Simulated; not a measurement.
The numbers below are computed, except where a source is named.
All-electron atom: No4+ in [Rn] 5f12 (the NIST ground configuration). Code: a radial shooting solver on a logarithmic mesh with Libxc functionals. Model: Dirac Kohn-Sham, LDA (Slater exchange, Perdew-Wang correlation), spin-unpolarised, spherical densities, finite nucleus; open shells fill j = l - 1/2 first; Fermi nuclear charge, rms radius 5.9 fm (estimated from 0.836 A^(1/3) + 0.57 fm).

Normalised radial functions P(r) = r R(r) (large component), r in bohr:

r            5f5/2
0.0004923   0.0000
0.0005732   0.0000
0.0006673   0.0000
0.0007768   0.0000
0.0009043   0.0000
0.001044    0.0000
0.001216    0.0000
0.001415    0.0000
0.001648    0.0000
0.001918    0.0000
0.002233    0.0000
0.0026      0.0000
0.003027    0.0000
0.003523    0.0000
0.004069    0.0000
0.004737    0.0000
0.005515    0.0000
0.00642     0.0001
0.007474    0.0001
0.008701    0.0002
0.01013     0.0004
0.01179     0.0006
0.01373     0.0010
0.01585     0.0016
0.01846     0.0027
0.02149     0.0045
0.02501     0.0074
0.02912     0.0119
0.0339      0.0191
0.03947     0.0302
0.04594     0.0469
0.05349     0.0713
0.06177     0.1038
0.07191     0.1504
0.08372     0.2113
0.09746     0.2864
0.1135      0.3727
0.1321      0.4621
0.1538      0.5413
0.179       0.5913
0.2084      0.5905
0.2407      0.5248
0.2802      0.3758
0.3262      0.1470
0.3797     -0.1421
0.4421     -0.4551
0.5146     -0.7449
0.5991     -0.9660
0.6974     -1.0881
0.8119     -1.1039
0.9377     -1.0342
1.092      -0.8985
1.271      -0.7300
1.479      -0.5564
1.722      -0.3973
2.005      -0.2641
2.334      -0.1616
2.717      -0.0897
3.163      -0.0443
3.653      -0.0200
4.253      -0.0074
4.951      -0.0023
5.764      -0.0006
6.71       -0.0001

5f5/2: eigenvalue -55.141 eV, 1 radial node at r = 0.353 bohr, <r> = 0.964 bohr, 90 % of the charge inside 1.51 bohr.

The calculation behind this took 0.22 s (wall time) on one thread (processor not recorded).
